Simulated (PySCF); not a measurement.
**Dipole response of Sg⁷³⁺ (seaborgium, charge +73)**

[Ar] 3d10 4s2 4p3, high-spin 4S determinant. Computed with PySCF 2.14 in an uncontracted even-tempered set (17 s from 14 bohr⁻², ratio 2.5; 11 p from 18 bohr⁻², ratio 2.5; 7 d from 32 bohr⁻², ratio 2.5; 4 f from 83 bohr⁻², ratio 2.7; 4 g from 120 bohr⁻², ratio 2.7), with the non-relativistic Hamiltonian (point nucleus). Coupled (time-dependent) response in atomic units; α is the mean over directions.

```json
{"method": "UHF", "mean α (bohr³)": "0.01219", "C₆ (like pair)": "0.0009649", "S(−4)": "0.0003102"}
{"method": "PBE0", "mean α (bohr³)": "0.01162", "C₆ (like pair)": "0.0009169", "S(−4)": "0.0002696"}
```

S(−4) is the Cauchy moment in α(ω) = α(0) + S(−4) ω² + …

α(iu) at UHF:

```json
{"u (hartree)": "0", "α(iu) (bohr³)": "0.01218"}
{"u (hartree)": "0.900", "α(iu) (bohr³)": "0.01194"}
{"u (hartree)": "1.80", "α(iu) (bohr³)": "0.01129"}
{"u (hartree)": "3.60", "α(iu) (bohr³)": "0.009480"}
{"u (hartree)": "5.40", "α(iu) (bohr³)": "0.007789"}
{"u (hartree)": "7.20", "α(iu) (bohr³)": "0.006466"}
{"u (hartree)": "9.00", "α(iu) (bohr³)": "0.005448"}
{"u (hartree)": "13.5", "α(iu) (bohr³)": "0.003750"}
{"u (hartree)": "18.0", "α(iu) (bohr³)": "0.002748"}
{"u (hartree)": "27.0", "α(iu) (bohr³)": "0.001720"}
{"u (hartree)": "45.0", "α(iu) (bohr³)": "0.001005"}
```

For an ion, C₆ is the dispersion term alone; charge-induced terms of lower order in 1/R come first.

A non-relativistic calculation at this Z misses sizeable relativistic shifts. Spin-orbit coupling, which splits the p, d and f shells strongly at this Z, is absent. Spin-orbit coupling is strong in this species (close to jj coupling), so the high-spin LS determinant is a model state, not a physical level.
